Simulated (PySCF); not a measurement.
## Hs⁹⁸⁺ (hassium, charge +98) across methods

[Ne], closed-shell 1S. Computed with PySCF 2.14 in an even-tempered Gaussian basis (17 s from 99 bohr⁻², ratio 2.2; 10 p from 130 bohr⁻², ratio 2.2; 5 d from 490 bohr⁻², ratio 2.4; 5 f from 730 bohr⁻², ratio 2.4; 4 g from 1100 bohr⁻², ratio 2.4), with the non-relativistic Hamiltonian (point nucleus).

```csv
method,E (hartree),mean ε 1s (eV),mean ε 2s (eV),mean ε 2p (eV),Σ⟨r²⟩ (bohr²),⟨S²⟩
BHandHLYP,-22396.39,-151351.1,-35417.3,-34867.2,0.02500,0.000
LDA,-22383.03,-150881.1,-35258.2,-34735.3,0.02502,0.000
PBE,-22394.73,-150956.5,-35273.7,-34744.7,0.02501,0.000
UHF,-22396.26047,-151735.9,-35558.2,-34986.0,0.02499,0.000
r2SCAN,-22396.60,-151065.7,-35315.9,-34774.9,0.02500,0.000
BLYP,-22396.02,-150964.7,-35275.0,-34746.8,0.02500,0.000
```

Task: Estimate the same row for PBE0.

Result: E (hartree) = -22395.23; mean ε 1s (eV) = -151151.5; mean ε 2s (eV) = -35345.3; mean ε 2p (eV) = -34805.5; Σ⟨r²⟩ (bohr²) = 0.02500; ⟨S²⟩ = 0.000.

A non-relativistic calculation at this Z misses sizeable relativistic shifts. Spin-orbit coupling, which splits the p, d and f shells strongly at this Z, is absent.
